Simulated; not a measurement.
Ideal-gas functions of `S[SiH]1BN1` at 298.15 K and 1 bar, from a frequency run at PBE0-D4/def2-TZVP.

Molar mass 89.0 g/mol, point group C1 (symmetry number 1), electronic degeneracy 1, moments of inertia 36.638, 197.069, 200.174 u Å². Harmonic wavenumbers (cm⁻¹, unscaled): 184, 204, 226, 475, 561, 620, 667, 717, 771, 838, 852, 877, 1065, 1343, 2231, 2700, 2708, 3579.

Use S(trans) = R[1.5 ln M + 2.5 ln T − 1.1517]; rotational temperatures θ = 24.2544 K / I; S(rot) = R[ln(√π/σ · √(T³/θAθBθC)) + 1.5]; for each mode x = 1.438777 ν̃/T, S = R[x/(eˣ − 1) − ln(1 − e⁻ˣ)] and H = RT x/(eˣ − 1); 1 cm⁻¹ = 0.0119627 kJ/mol; R = 8.31446 J/(mol·K).

Question: By hand: the entropy, in J/(mol·K).

Answer: Translation 164.8. Rotation: θ = 0.662, 0.1231, 0.1212 K, giving 107.5. Vibration, mode by mode: 9.57, 8.77, 7.99, 3.03, 2.18, 1.74, 1.45, 1.20, 0.97, 0.75, 0.71, 0.64, 0.30, 0.10, 0.00, 0.00, 0.00, 0.00, in all 39.4. Electronic 0.0. Sum 311.7 J/(mol·K).

Question: By hand: H − E and G − E in kJ/mol, counted from the electronic energy.

Answer: Zero-point energy ½ × 20618 × 0.0119627 = 123.3; thermal vibration 7.3; translation, rotation and pV give 4 RT = 9.9. H − E = 140.5 kJ/mol, and G − E = 140.5 − 298.15 × 311.7/1000 = 47.6 kJ/mol.

Vibration gives 13 % of the entropy. The sum counts one conformer and one mirror image; others add a mixing term.

Wall-clock times of runs on this molecule (8 atoms): PBE0-D4/def2-TZVP relaxation, 47 s; PBE0-D4/def2-TZVP vibrational analysis, 3.2 min. They ran on 2 threads of Arm Neoverse N1. The hosts were shared, and the program was a development build.
